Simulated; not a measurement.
Values are calculated unless marked as measured or tabulated.
Te2+, configuration [Kr] 4d10 5s2 5p2. Level of theory: scalar-relativistic Kohn-Sham, LDA (Slater exchange, Perdew-Zunger correlation), spin-polarised, spherical densities, finite nucleus; open shells are filled with parallel spins first (spin-orbit coupling, left out, can overturn this in heavy ions); Fermi nuclear charge, rms radius 4.7423 fm (a radial shooting solver on a logarithmic mesh with Libxc functionals).

Local quantities along the radius. ELF = 1/(1 + alpha^2) is the electron localisation function; alpha = (tau - tau_W)/tau_unif compares the Pauli kinetic energy density with that of the uniform gas (summed over spins); -r V(r) is the screened charge that the Kohn-Sham potential of spin up presents (atomic units); s = |grad rho|/(2 (3 pi^2)^(1/3) rho^(4/3)) is the reduced gradient; r v_xc is r times the local exchange-correlation potential of spin up (hartree bohr). tau is taken from the large components.

r (bohr)	ELF	alpha	-r V(r)	s	r v_xc
0.001288	0.999	0.02340	51.66	0.6936	-0.06526
0.001704	0.999	0.02393	51.55	0.6224	-0.08394
0.002273	0.999	0.02525	51.40	0.5706	-0.1082
0.003007	0.999	0.02760	51.20	0.5376	-0.1377
0.004011	0.999	0.03165	50.93	0.5188	-0.1748
0.00535	0.999	0.03844	50.57	0.5143	-0.2195
0.007078	0.998	0.04977	50.11	0.5236	-0.2698
0.009441	0.995	0.07104	49.50	0.5486	-0.3271
0.01249	0.988	0.1120	48.73	0.5896	-0.3849
0.01666	0.960	0.2044	47.73	0.6493	-0.4407
0.02204	0.852	0.4168	46.52	0.7110	-0.4856
0.0294	0.554	0.8965	44.97	0.7165	-0.5215
0.03921	0.326	1.439	43.07	0.5484	-0.5652
0.05189	0.408	1.205	40.85	0.3247	-0.6458
0.0692	0.670	0.7026	38.17	0.2981	-0.7630
0.09156	0.749	0.5782	35.15	0.4147	-0.8571
0.1221	0.535	0.9328	31.67	0.5223	-0.8931
0.1629	0.321	1.456	27.86	0.3542	-0.9321
0.2155	0.571	0.8668	23.98	0.2207	-1.070
0.2874	0.765	0.5545	19.99	0.4014	-1.176
0.3803	0.535	0.9322	16.35	0.6828	-1.101
0.5073	0.197	2.019	12.88	0.4164	-1.015
0.6766	0.664	0.7116	9.755	0.2306	-1.171
0.8952	0.745	0.5847	7.156	0.4945	-1.229
1.194	0.471	1.061	5.224	0.7853	-1.100
1.58	0.293	1.553	4.050	0.8289	-0.9823
2.107	0.577	0.8566	3.360	0.8847	-0.9424
2.788	0.713	0.6346	2.939	1.481	-0.8270
3.718	0.400	1.225	2.602	3.220	-0.5864
4.959	0.039	4.964	2.316	9.041	-0.3148
6.562	0.001	39.12	2.123	34.34	-0.1225

On this mesh the ELF has minima near r = 0.039, 0.16, 0.51, 1.6 bohr, which separate the shells, and maxima near 0.092 (0.75), 0.29 (0.76), 0.78 (0.76), 2.8 (0.71).

The run behind this needed 0.27 s of wall time on one thread (processor not recorded).
